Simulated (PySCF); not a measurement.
## Trend along the halogens: MBr cations

CCSD(T) with double-zeta basis sets in PySCF, for the lowest determinant that a PBE0 search found; no spin–orbit coupling. De refers to high-spin ground-configuration atoms (the charge goes to the atom of lower measured ionisation energy or higher electron affinity, which is not always the lowest computed limit).

| M | basis | reference, frozen orbitals | charged atom | state (unpaired electrons) | Re (Å) | ωe (cm⁻¹) | De (eV) |
| --- | --- | --- | --- | --- | --- | --- | --- |
| F | 6-31G(d,p) | UHF, 10 | Br+ | doublet (π ↑) | 1.722 | 749 | 2.11 |
| Cl | cc-pVDZ-PP/cc-pV(D+d)Z | UHF, 9 | Br+ | doublet (π ↑) | 2.087 | 479 | 2.35 |
| I | cc-pVDZ-PP | UHF, 8 | I+ | doublet (π ↑) | 2.444 | 285 | 1.92 |
| At | cc-pVDZ-PP | UHF, 8 | At+ | doublet (π ↑) | 2.544 | 249 | n/a |

The shortest bond is that of BrF⁺ (1.722 Å), the longest that of AtBr⁺ (2.544 Å).

The rows differ in basis set, which adds steps of its own.

Down a group the atoms grow and get heavier, so bonds lengthen and wavenumbers fall; this series shows no clear exception.

Correlated steps freeze the inner cores (8 to 10 orbitals); shallow outer-core shells are correlated. Correlated levels converge slowly with the basis: in double zeta they bind strong bonds too weakly, by up to about 1 eV, and carry superposition errors of some tenths. Spin–orbit coupling is left out, which matters for elements this heavy, above all for dissociation energies. For an ion De counts to the pair picked by the measured ionisation energies or electron affinities, which need not be the lowest pair at this level. States were picked by a PBE0 search and need not be the measured ground states.
